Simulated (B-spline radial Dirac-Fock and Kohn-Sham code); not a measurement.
## The L3 (2p3/2) hole of seaborgium ions: width and yield against charge

Level of theory: a relativistic independent-particle model: LDA orbitals of the hole state, radiative multipoles to third order, Auger rates from the Coulomb interaction with a continuum orbital, Dirac-Fock energies; an atomic code on a B-spline grid. Tabulated ground configurations, configuration averages; single configurations, so decays that open only by mixing (as 1s 2s² with 1s 2p² in Be-like ions) are missing and such tiny yields are far too low.

| ion | configuration | radiative (eV) | non-radiative (eV) | yield |
| --- | --- | --- | --- | --- |
| Sg | [Rn] 5f14 6d4 7s2 | 6.92 | 5.44 | 0.560 |
| Sg⁺ | [Rn] 5f14 6d3 7s2 | 6.92 | 5.44 | 0.560 |
| Sg²⁺ | [Rn] 5f14 6d3 7s1 | 6.92 | 5.44 | 0.560 |
| Sg³⁺ | [Rn] 5f14 6d3 | 6.92 | 5.44 | 0.560 |
| Sg⁴⁺ | [Rn] 5f14 6d2 | 6.91 | 5.44 | 0.560 |
| Sg⁵⁺ | [Rn] 5f14 6d1 | 6.91 | 5.44 | 0.560 |
| Sg⁶⁺ | [Rn] 5f14 | 6.91 | 5.44 | 0.560 |

Values without a named source are computed, but for edge energies of neutral atoms, which are taken from tables.
